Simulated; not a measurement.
Species: Th LXXVII. Configuration: [Ne] 3s2 3p2.

Method: scalar-relativistic Kohn-Sham, PBE, spin-unpolarised, spherical densities, point nucleus; computed with a radial shooting solver on a logarithmic mesh with Libxc functionals.

Energy parts (hartree):
| part | energy |
|---|---|
| total | -18800.6314 |
| kinetic | 22992.0769 |
| electron-nucleus | -43011.5652 |
| Hartree | 1419.7125 |
| exchange-correlation | -200.8556 |

Orbitals (lengths in bohr, moments of r in powers of bohr):
\begin{tabular}{lrrrr}
orbital & occ. & eigenvalue (hartree) & <1/r> & <r> \\ \hline
1s & 2 & -4306.992 & 118.4 & 0.01408 \\
2s & 2 & -1001.005 & 28.17 & 0.05856 \\
2p & 6 & -879.4793 & 23.75 & 0.05410 \\
3s & 2 & -404.2077 & 11.22 & 0.1423 \\
3p & 2 & -369.1023 & 9.962 & 0.1430 \\
3d & 0 & -344.9639 & 9.273 & 0.1270 \\
4s & 0 & -215.1366 & 5.902 & 0.2659 \\
\end{tabular}

The highest occupied level is 3p at -10043.8 eV. For comparison, the ionisation energy in NIST's Atomic Spectra Database is 10790 eV (theoretical). In exact Kohn-Sham theory the highest level is minus the ionisation energy, but local and semilocal functionals leave it too shallow, through self-interaction and a potential that decays too fast; potentials with the right tail come closer. The density falls to 0.001 e/bohr^3 at r = 0.45 bohr.

Beside tabulated values, note that spin-unpolarised runs miss the spin-polarisation part of the exchange energy of open shells, and scalar-relativistic runs lack spin-orbit coupling.

Run time: the calculation behind this took 0.08 s (wall time) on one thread (processor not recorded).
